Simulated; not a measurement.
Input file:

```yaml
crystal:
  periodic: [false, false, false]
  atoms:
    - { symbol: Sn, position_ang: [0.106974, 0.111591, 0.37024] }
    - { symbol: H, position_ang: [-0.408232, -1.097476, 1.555147] }
    - { symbol: C, position_ang: [2.040468, 0.08557, -0.525193] }
    - { symbol: H, position_ang: [2.321502, -0.951611, -0.741769] }
    - { symbol: H, position_ang: [2.0401, 0.65869, -1.458524] }
    - { symbol: H, position_ang: [2.764987, 0.521691, 0.171153] }
    - { symbol: H, position_ang: [-1.104469, 1.258689, -0.056376] }
    - { symbol: O, position_ang: [-0.646695, -1.713512, -0.451331] }
    - { symbol: H, position_ang: [-1.609858, -1.79255, -0.287375] }
    - { symbol: F, position_ang: [0.532622, 0.674319, 2.277729] }
magnetization:
  spin_polarized: true
  initial_magnetization: 1
basis:
  gaussian: { orbitals: def2-mTZVP }
hamiltonian:
  xc: pbe
  dispersion: d4
relax:
  f_tol: 0.03
  max_steps: 50
```

Run as:

```bash
$ dft run input.yaml --threads 4 --pin off --max-ram 5120MiB --backend cpu --events-out ev --progress --plain --runs-dir out
```

Hardware: 4 threads of Arm Neoverse V2, on a shared host.

Question: Roughly how long does this run take, and how much memory?

Answer: 43 s, with a peak of 0.2 GiB, for 22 ionic steps.
